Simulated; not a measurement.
A set of 12 reactions (redistribution), with CCSD(T)/CBS values in kJ/mol:

```csv
reaction,ΔE
`O[SiH2]N[Si](O)(F)F` + `BO` → `O[SiH](F)F` + `OBN[SiH2]O`,-26.2
`N#[C][GaH2]` + `O=CS[SiH3]` → `O=C[S][GaH2]` + `N#C[SiH3]`,-23.0
`BCS[SiH](F)Cl` + `BBO` → `B[SiH](F)Cl` + `BCSBO`,-13.5
`C[SiH2]CB(F)F` + `Cl[Si](Cl)(Cl)[GeH3]` → `FB(F)[Si](Cl)(Cl)Cl` + `C[SiH2][CH2][GeH3]`,74.9
`Cl[SiH2]O[SiH](Cl)Cl` + `O[SiH](F)S[SiH2]Cl` → `Cl[SiH2]S[SiH](Cl)Cl` + `O[SiH](F)O[SiH2]Cl`,-8.5
`N[SiH2][AlH2]` + `C=C[SiH2][S][GeH3]` → `C=C[SiH2][S][AlH2]` + `N[SiH2][GeH3]`,-97.2
`C=C[SiH2]Br` + `C=[CH][In]([F])[Cl]` → `C=C[SiH](Br)C=C` + `[F][InH][Cl]`,-16.5
`CN[Si](F)(F)NC` + `NC[TeH]` → `CN[Si](N)(F)F` + `CNC[TeH]`,-15.9
`CN[SiH2]F` + `[SiH3][GeH2][SiH3]` → `F[SiH2][GeH2][SiH3]` + `CN[SiH3]`,40.9
`NB[SiH2][SeH]` + `S[CH2][GeH3]` → `N[BH][GeH3]` + `SC[SiH2][SeH]`,-21.2
`NC[SiH]([SiH3])S` + `CO[SiH2]Cl` → `NC[SiH2]S` + `[SiH3]CO[SiH2]Cl`,23.6
`N=[C]([SiH3])[GeH3]` + `CN[SiH](F)Br` → `F[SiH](Br)N[SiH3]` + `C[C](=N)[GeH3]`,-126.9
```

Computed with an electronic-structure code on PBE0-D4/def2-TZVP structures; ΔE is electronic, products minus reactants. CCSD(T)/CBS adds triple-zeta CCSD(T) − MP2 to the extrapolated MP2 energy (def2 sets, frozen cores). This one scheme is used for every species. Functionals use def2-TZVPP. B3LYP here is the variant with VWN-RPA as its local correlation; programs differ in this. Elements past krypton have def2 core potentials. For Br, Ga, Ge, In, Se, Te outer-core shells are correlated without core-valence functions, which leaves a few kJ/mol of doubt a bond. Scalar relativity is left out up to krypton. One conformer a species, not always the lowest. Close contacts that the SMILES don't draw, and that count in the energies: S···B 2.11 Å in `BCS[SiH](F)Cl`; S···B 2.14 Å in `BCSBO`.

(1) Give the mean, mean absolute and largest difference (level minus CCSD(T)/CBS, kJ/mol) for: r2SCAN-D4, PBE0-D4, ωB97X-V, B2PLYP, PBE, r2SCAN, B3LYP, HF/def2-TZVPP, MP2/def2-TZVPP, CCSD/def2-TZVPP, CCSD(T)/def2-TZVPP, HF/def2-QZVPP, MP2/def2-QZVPP, CCSD/CBS(def2). (An estimate is asked.)

The largest T1 diagnostic in the set is 0.017, for `O=CS[SiH3]` (customary mark 0.02).

CCSD(T)/CBS is a level of theory with its own doubt, and the functionals carry their triple-zeta basis error, so these figures describe this set and don't rank the functionals.

Results:

(1) The calculation gave: 
```json
{"level": "r2SCAN-D4", "mean": "0.2", "mean absolute": "2.6", "largest": "6.7"}
{"level": "PBE0-D4", "mean": "1.7", "mean absolute": "3.3", "largest": "10.4"}
{"level": "ωB97X-V", "mean": "1.1", "mean absolute": "2.1", "largest": "4.8"}
{"level": "B2PLYP", "mean": "-0.3", "mean absolute": "1.9", "largest": "-4.4"}
{"level": "PBE", "mean": "1.4", "mean absolute": "5.1", "largest": "-12.7"}
{"level": "r2SCAN", "mean": "0.1", "mean absolute": "2.7", "largest": "7.2"}
{"level": "B3LYP", "mean": "-0.1", "mean absolute": "3.8", "largest": "-8.2"}
{"level": "HF/def2-TZVPP", "mean": "-0.4", "mean absolute": "4.4", "largest": "-11.7"}
{"level": "MP2/def2-TZVPP", "mean": "-0.6", "mean absolute": "1.8", "largest": "-5.7"}
{"level": "CCSD/def2-TZVPP", "mean": "0.5", "mean absolute": "2.0", "largest": "3.4"}
{"level": "CCSD(T)/def2-TZVPP", "mean": "0.6", "mean absolute": "1.7", "largest": "-3.4"}
{"level": "HF/def2-QZVPP", "mean": "-0.5", "mean absolute": "4.5", "largest": "-12.7"}
{"level": "MP2/def2-QZVPP", "mean": "-1.0", "mean absolute": "2.0", "largest": "-6.2"}
{"level": "CCSD/CBS(def2)", "mean": "-0.1", "mean absolute": "0.6", "largest": "-2.0"}
```

Wall-clock times of runs on species here (4 to 15 atoms): PBE0-D4/def2-TZVPP single point (48 runs), 0.65 to 8.5 s each on 2 to 4 threads, plus one NVIDIA H100 GPU for 10 of the runs; r2SCAN-D4/def2-TZVPP single point (48 runs), 1.4 to 11 s each on 2 to 4 threads, plus one NVIDIA H100 GPU for 10 of the runs; MP2/def2-QZVPP single point (45 runs), 3.2 to 39 s each on 2 to 4 threads, plus one NVIDIA H100 GPU for 10 of the runs; PBE0-D4/def2-TZVP relaxation (48 runs), 3.9 s to 3.7 min each on 2 to 4 threads, plus one NVIDIA H100 GPU for 10 of the runs; CCSD(T)/def2-TZVPP single point (48 runs), 2.5 s to 8.3 min each on 2 to 4 threads, plus one NVIDIA H100 GPU for 11 of the runs; PBE0-D4/def2-TZVP vibrational analysis (29 runs), 13 s to 4.8 min each on 2 to 4 threads, plus one NVIDIA H100 GPU for 2 of the runs. They ran on various AMD EPYC, Arm Neoverse and Intel Xeon processors (where recorded). Some hosts and some GPUs were shared with other jobs. The program was a development build.
